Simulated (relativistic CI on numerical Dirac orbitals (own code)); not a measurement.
Radial parameters of Cm27+

These numbers are calculated, not measured: Dirac-Coulomb-Breit CI, orbitals from a KLI potential per configuration, model QED, unscaled Slater integrals (own radial code, finite nucleus).

Slater integrals F^k, G^k are unscaled and averaged over j, outside the closed core [Kr] 4d10 4f14; ζ comes from projecting the Hamiltonian with its Breit term on Σ l·s of the shell.

- 5s2.5p6.5d: ζ(5d) = 48514 cm⁻¹; <r>(5d) = 0.6952, <r^2>(5d) = 0.5427 (bohr units).
- 5s2.5p6.5f: ζ(5f) = 7751.9 cm⁻¹; <r>(5f) = 0.7572, <r^2>(5f) = 0.6495 (bohr units).
- 5s2.5p5.5d2: ζ(5p) = 467530, F^2(5d,5d) = 150240, F^4(5d,5d) = 104090, F^2(5p,5d) = 155290, G^1(5p,5d) = 192680, G^3(5p,5d) = 123260, ζ(5d) = 48709 cm⁻¹; <r>(5p) = 0.6355, <r^2>(5p) = 0.4519, <r>(5d) = 0.6947, <r^2>(5d) = 0.5419 (bohr units).

Q: Give the Racah parameters of the d shell in 5s2.5p5.5d2.

A: B = F²/49 − 5F⁴/441 = 1886 cm⁻¹ and C = 35F⁴/441 = 8261 cm⁻¹.

Averages of the first 10 configurations, taken without configuration mixing, which lowers the lowest level and can move excited configurations by several eV; other configurations of the list can lie among them:

```json
{"Configuration": "5s2.5p6.5d", "Parity": "even", "States": "10", "Average energy above the lowest level (eV)": "10.3"}
{"Configuration": "5s2.5p6.5f", "Parity": "odd", "States": "14", "Average energy above the lowest level (eV)": "163.5"}
{"Configuration": "5s2.5p5.5d2", "Parity": "odd", "States": "270", "Average energy above the lowest level (eV)": "164.1"}
{"Configuration": "5s2.5p6.6s", "Parity": "even", "States": "2", "Average energy above the lowest level (eV)": "175.0"}
{"Configuration": "5s2.5p6.5g", "Parity": "even", "States": "18", "Average energy above the lowest level (eV)": "295.1"}
{"Configuration": "5s.5p6.5d2", "Parity": "even", "States": "90", "Average energy above the lowest level (eV)": "304.6"}
{"Configuration": "5s2.5p5.5d.5f", "Parity": "even", "States": "840", "Average energy above the lowest level (eV)": "315.9"}
{"Configuration": "5s2.5p6.6p", "Parity": "odd", "States": "6", "Average energy above the lowest level (eV)": "233.9"}
{"Configuration": "5s2.5p5.5d.5g", "Parity": "odd", "States": "1080", "Average energy above the lowest level (eV)": "447.9"}
{"Configuration": "5s.5p6.5d.5f", "Parity": "odd", "States": "280", "Average energy above the lowest level (eV)": "456.8"}
```

Cost: the calculation behind this needed 1.4 s of wall time on one thread of Intel Xeon 6975P-C (Granite Rapids). The host was shared, so the time is rough.
